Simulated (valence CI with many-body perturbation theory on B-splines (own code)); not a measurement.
**Sensitivity of CI+MBPT for Rh³¹⁺**

Calculated by configuration interaction combined with many-body perturbation theory (CI+MBPT): four valence electrons over a frozen Dirac-Fock core [Ne], radial functions for each j: 6 s, 6 p, 5 d, 3 f, 1 g, with the one-electron correlation potential Σ1 (screened to all orders), the two-electron term Σ2, the three-electron term Σ3, Breit, model QED; selected single and double excitations, second order for the rest, scaled by the run's own slope (own B-spline code, finite nucleus).

No measured spectrum was set against this ion. As an estimate, large intervals hold to a few tenths of a per cent, small ones and those within an open d or f shell to about a per cent.

The reference run has the lowest level (3s^2 3p1/2^2) J=0 and an ionisation energy of 1849.29 eV. Its largest variational space holds 10000 state functions.

Levels are named by their leading jj configuration (3d3/2^4 stands for four electrons in 3d with j = 3/2), which in mixed levels can hold well under half, so a name can repeat and another be missing. Letters in brackets count levels of one name in rising energy.

Changed runs:
A. shift of the energy in Σ1 (hartree) 0 → 6.806
B. scale of Σ1 1 → 0.9
C. orbitals per symmetry with explicit Σ2 and valence Breit (the others get mean screening factors) 5 → 7
D. Davidson iteration limit 60 → 3 (bad on purpose)

Excitation energies of the reference run in cm⁻¹, and shifts in cm⁻¹:

| Level | Reference | A | B | C | D |
| --- | --- | --- | --- | --- | --- |
| (3s^2 3p1/2 3p3/2) J=1 | 233647 | +18 | -40 | +1.1 | 0 |
| (3s^2 3p1/2 3p3/2) J=2 | 273347 | +19 | -42 | +0.8 | 0 |
| (3s^2 3p3/2^2) J=2 | 536242 | +37 | -81 | +0.5 | 0 |
| (3s^2 3p3/2^2) J=0 | 627161 | +37 | -82 | -3.7 | 0 |
| (3s 3p1/2^2 3p3/2) J=2 | 840774 | -16 | +105 | +4.1 | 0 |
| (3s 3p1/2^2 3p3/2) J=1 | 970856 | -14 | +103 | +1.5 | 0 |
| (3s 3p1/2 3p3/2^2) J=2 [a] | 1063190 | -1.7 | +72 | +3.0 | 0 |
| (3s 3p1/2 3p3/2^2) J=3 | 1127540 | +0.6 | +66 | +3.4 | 0 |
| (3s^2 3p1/2 3d3/2) J=2 | 1149900 | -11 | +91 | +0.1 | 0 |
| (3s 3p1/2 3p3/2^2) J=0 | 1215340 | +1.5 | +67 | 0 | 0 |
| (3s 3p1/2 3p3/2^2) J=1 [a] | 1238600 | +1.4 | +68 | +0.4 | 0 |
| (3s 3p1/2 3p3/2^2) J=2 [b] | 1272380 | -0.7 | +67 | +0.5 | 0 |
| Ionisation energy (eV) | 1849.29 | +0.045 | -0.09 | +0.00062 | 0 |

Run D: The Davidson iterations stopped at their limit.

Timing: 5 timed runs behind this (1 unconverged or failed) lasted 9.9 to 11 s of wall time each (median 10 s), on one thread of Arm Neoverse V2. The hosts were shared with other jobs.
